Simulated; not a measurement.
Sr4+, configuration [Ar] 3d10 4s2 4p3 5s1 (not the ground configuration).

Calculated with a radial shooting solver on a logarithmic mesh with Libxc functionals: scalar-relativistic Kohn-Sham, BLYP, spin-unpolarised, spherical densities, point nucleus.

Energy parts (Ry):
part                        energy
total                  -6348.82030
kinetic                 6511.34405
electron-nucleus      -15155.32132
Hartree                 2502.51189
exchange-correlation    -207.35491

Orbitals (lengths in bohr, moments of r in powers of bohr; r(max) is where P^2 peaks):
orbital  occ.  eigenvalue (Ry)       <r^4>      <r>   r(max)
1s          2        -1175.854  0.00001102  0.03916  0.02553
2s          2        -162.7849    0.002121   0.1725   0.1451
2p          6        -145.1367    0.001526   0.1503   0.1160
3s          2        -28.57569      0.1206   0.4916   0.4356
3p          6        -22.87762      0.1386   0.4977   0.4303
3d         10        -13.46274      0.1801   0.4958   0.3757
4s          2         -6.58613       5.043    1.279    1.155
4p          3         -5.11634       7.823    1.414    1.258
4d          0         -3.01224       22.98    1.813    1.560
4f          0         -1.46638       164.7    2.967    2.559
5s          1         -2.48759       107.0    2.802    2.664
5p          0         -2.05273       171.2    3.146    3.000
6s          0         -1.27913        1053    5.009    5.052

The highest occupied level is 5s at -33.845 eV. The configuration is held as typed, so some empty levels lie below it. Summed over all electrons, <r^2> = 24.78 bohr^2, which gives a Langevin (diamagnetic) susceptibility term of -19.6 x 10^-6 cm^3/mol. The density falls to 0.001 e/bohr^3 at r = 3.89 bohr.

Time and hardware: the run behind this took 0.16 s on one thread (processor not recorded).
